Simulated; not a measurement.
The multiplicity was assumed; other spin states weren't computed.

Species: Ga2N2 cluster started as a rhombus (charge 0, multiplicity 1).

These are B3LYP-D3(BJ)/def2-SVP values and carry that method's errors. No frequencies were computed at this level.

Input:
```yaml
crystal:
  periodic: [false, false, false]
  atoms:
    - { symbol: Ga, position_ang: [1.970688, -0.006648, 0.010021] }
    - { symbol: N, position_ang: [0.002238, 0.633102, 0.000482] }
    - { symbol: Ga, position_ang: [-1.970685, 0.006648, -0.010277] }
    - { symbol: N, position_ang: [-0.002141, -0.633103, -0.000226] }
basis:
  gaussian: { orbitals: def2-svp }
hamiltonian:
  xc: b3lyp
  dispersion: d3bj
relax:
  max_steps: 150
  f_tol: 0.02
scf:
  lower_state_search: light
```

Output:

```
Functional definition: B3LYP
979 factors; integrals over basis functions are off by at most 1.9e-4 eV
mean field evaluation 1: about -107717.2362 eV, gradient 4.5e1 eV
mean field evaluation 2: about -107699.6371 eV, gradient 9.2e1 eV
mean field evaluation 4: about -107721.9230 eV, gradient 5.3e0 eV
mean field evaluation 8: about -107721.9891 eV, gradient 4.9e-2 eV
mean field -107721.98906449 eV, -3958.7100815334 hartree, gradient 6.5e-5 eV, S^2 0.000000; 0 other end points of the search recorded, 0 dependent functions left out
reference -107721.98928086 eV, -3958.7100894850 hartree; 38, 38 occupied and 54, 54 virtual orbitals, 979 factors
relax step   1: F+E_penalty+E_count = -107722.18381661 eV  Δ(F+E_penalty+E_count) = +0.000e0 eV  max|allowed force component| = 1.128e0 eV/Å  Δτ_max = 0.0000 Å  (26 SCF iters, accepted)
these checks for a lower state are left out or cut short: starts, cluster_reference, orbital_swaps, neighbouring_geometries, increment
979 factors; integrals over basis functions are off by at most 1.6e-4 eV
mean field evaluation 16: about -107722.0411 eV, gradient 2.4e-2 eV
mean field -107722.06481059 eV, -3958.7128651510 hartree, gradient 2.3e-5 eV, S^2 0.000000; 0 other end points of the search recorded, 0 dependent functions left out
reference -107722.06502723 eV, -3958.7128731127 hartree; 38, 38 occupied and 54, 54 virtual orbitals, 979 factors
relax step   2: F+E_penalty+E_count = -107722.25843411 eV  Δ(F+E_penalty+E_count) = -7.462e-2 eV  max|allowed force component| = 6.056e-1 eV/Å  Δτ_max = 0.0411 Å  (32 SCF iters, accepted)
these checks for a lower state are left out or cut short: starts, cluster_reference, orbital_swaps, neighbouring_geometries, increment
979 factors; integrals over basis functions are off by at most 1.5e-4 eV
mean field -107722.10414928 eV, -3958.7143108215 hartree, gradient 1.2e-5 eV, S^2 0.000000; 0 other end points of the search recorded, 0 dependent functions left out
reference -107722.10436567 eV, -3958.7143187734 hartree; 38, 38 occupied and 54, 54 virtual orbitals, 979 factors
relax step   3: F+E_penalty+E_count = -107722.29710771 eV  Δ(F+E_penalty+E_count) = -3.867e-2 eV  max|allowed force component| = 2.892e-1 eV/Å  Δτ_max = 0.0583 Å  (31 SCF iters, accepted)
these checks for a lower state are left out or cut short: starts, cluster_reference, orbital_swaps, neighbouring_geometries, increment
979 factors; integrals over basis functions are off by at most 1.6e-4 eV
mean field evaluation 32: about -107722.1043 eV, gradient 3.5e-5 eV
mean field -107722.10425381 eV, -3958.7143146629 hartree, gradient 1.8e-5 eV, S^2 0.000000; 0 other end points of the search recorded, 0 dependent functions left out
reference -107722.10447090 eV, -3958.7143226408 hartree; 38, 38 occupied and 54, 54 virtual orbitals, 979 factors
relax step   4: F+E_penalty+E_count = -107722.29743213 eV  Δ(F+E_penalty+E_count) = -3.244e-4 eV  max|allowed force component| = 2.527e-1 eV/Å  Δτ_max = 0.0096 Å  (32 SCF iters, accepted)
these checks for a lower state are left out or cut short: starts, cluster_reference, orbital_swaps, neighbouring_geometries, increment
979 factors; integrals over basis functions are off by at most 1.6e-4 eV
mean field -107722.10500038 eV, -3958.7143420988 hartree, gradient 8.7e-6 eV, S^2 0.000000; 0 other end points of the search recorded, 0 dependent functions left out
reference -107722.10521715 eV, -3958.7143500649 hartree; 38, 38 occupied and 54, 54 virtual orbitals, 979 factors
relax step   5: F+E_penalty+E_count = -107722.29807153 eV  Δ(F+E_penalty+E_count) = -6.394e-4 eV  max|allowed force component| = 1.791e-3 eV/Å  Δτ_max = 0.0037 Å  (26 SCF iters, accepted)
979 factors; integrals over basis functions are off by at most 1.6e-4 eV
mean field -107722.10500038 eV, -3958.7143420988 hartree, gradient 8.7e-6 eV, S^2 0.000000; 1 other end points of the search recorded, 0 dependent functions left out
reference -107722.10521715 eV, -3958.7143500649 hartree; 38, 38 occupied and 54, 54 virtual orbitals, 979 factors
Total energy: -107722.29828830 eV, -3958.7214452987 hartree
Atom 0 at     2.075961    -0.007020     0.010725 Å, force     0.000355     0.000010    -0.000042 eV/Å
Atom 1 at     0.002118     0.620305     0.000313 Å, force     0.000032    -0.001791     0.000043 eV/Å
Atom 2 at    -2.075912     0.007020    -0.010657 Å, force    -0.000356    -0.000010    -0.000045 eV/Å
Atom 3 at    -0.002067    -0.620306    -0.000380 Å, force    -0.000031     0.001791     0.000044 eV/Å
Dipole moment:     0.000000    -0.000000     0.000014 e Å
```

Cost: roughly 25 core-seconds.
